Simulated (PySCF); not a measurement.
$^{15}$N chemical shifts

Computational details: PBE0/pcSseg-1 with gauge-including orbitals, geometry from GFN2-xTB, in PySCF 2.14.0 with density-fitted response routines (one conformer, no solvent model, fast rotation and ring inversion assumed for equivalent nuclei, no relativistic terms).

Shieldings were converted by a linear fit to measured shifts: $^{15}$N (scatter 6.3 ppm rms vs CH3NO2, solution or neat liquid). A few per cent of atoms miss by over 2 rms, more outside the fitted compound classes.

Task: Give the $^{15}$N shifts of `C#CC[C@H](F)[SiH2]N(C)C`, `C=C[Si@H](O)N(C)CCN`, `N#CC(F)=C1CC(F)(F)C1`.

Result: 
```json
{"compound": "C#CC[C@H](F)[SiH2]N(C)C", "environment": "nitrogen bonded to 2 C, Si", "δ (ppm)": "-379.8"}
{"compound": "[CH2:1]=[CH:2][Si@H:3]([OH:4])[N:5]([CH3:6])[CH2:7][CH2:8][NH2:9]", "environment": "N9: amine nitrogen", "δ (ppm)": "-352.9"}
{"compound": "[CH2:1]=[CH:2][Si@H:3]([OH:4])[N:5]([CH3:6])[CH2:7][CH2:8][NH2:9]", "environment": "N5: nitrogen bonded to 2 C, Si", "δ (ppm)": "-359.4"}
{"compound": "N#CC(F)=C1CC(F)(F)C1", "environment": "nitrile nitrogen", "δ (ppm)": "-87.4"}
```

Task: Order these by $^{15}$N shift, lowest first.
A. C#CC[C@@H](CCF)N[SiH3]
B. C[C@@]1(C#N)CS1
C. C#CC[C@H](F)[SiH2]N(C)C
D. CC(C)C[SiH2][C@H](F)C#N

Result: C (-380.0 ppm, nitrogen bonded to 2 C, Si), A (-358.8 ppm, nitrogen bonded to C, Si, H), B (-119.3 ppm, nitrile nitrogen), D (-96.6 ppm, nitrile nitrogen).

Run times: 7 timed runs behind this (PBE0/pcSseg-1 NMR shielding; inputs of 11 to 23 atoms) took 10 to 88 s of wall time each (median 47 s), on one thread of various Arm Neoverse and Intel Xeon processors. The hosts were shared with other jobs, which can slow a run.
